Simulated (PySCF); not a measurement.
Isomers of [C5H8FN2]+ (charge +1), one GFN2-xTB conformer each. Single-point energies are computed at PBE0/pcSseg-1 (PySCF, gas phase, no added dispersion term), electronic only.

Task: Rank them by PBE0/pcSseg-1 energy, lowest first (kJ/mol).
A. `[CH3:1][CH2:2][n:3]1[cH:4][nH+:5][cH:6][c:7]1[F:8]` (charge +1) with C1–C2–N3–C4 -90°
B. `Cn1cc(F)c[n+]1C`
C. `[CH3:1][n+:2]1[cH:3][nH:4][cH:5][c:6]1[CH2:7][F:8]` (charge +1) with C5–C6–C7–F8 124°

Result: C (0.0), A (20.2), B (121.8).

As drawn, the lowest has an N–H bond, which the highest lacks; the highest has an N–N linkage, which the lowest lacks. Neighbours under 21 kJ/mol apart (C[n+]1c[nH]cc1CF and CCn1c[nH+]cc1F) can change places with a better method, another conformer or zero-point energy. GFN2-xTB itself gives, in the same order: 0.0, 19.8, 77.9. Both levels put the same isomer lowest; measured from each level's own lowest isomer, the values differ by up to 43.9 kJ/mol (Cn1cc(F)c[n+]1C: 77.9 against 121.8).

Task: Which frontier levels and rotational constants go with these structures?

Result: 
| SMILES | HOMO (eV, PBE0/pcSseg-1) | LUMO (eV) | A, B, C (MHz) |
| --- | --- | --- | --- |
| C[n+]1c[nH]cc1CF | -12.49 | -5.38 | 3567, 1835, 1295 |
| CCn1c[nH+]cc1F | -12.39 | -5.52 | 3228, 1934, 1334 |
| Cn1cc(F)c[n+]1C | -12.38 | -5.86 | 4082, 1654, 1195 |

Timing: 3 timed runs behind this (PBE0/pcSseg-1 NMR shielding; inputs of 16 atoms) took 25 to 85 s of wall time each, on one thread of various Arm Neoverse and Intel Xeon processors. The hosts were shared with other jobs, which can slow a run.
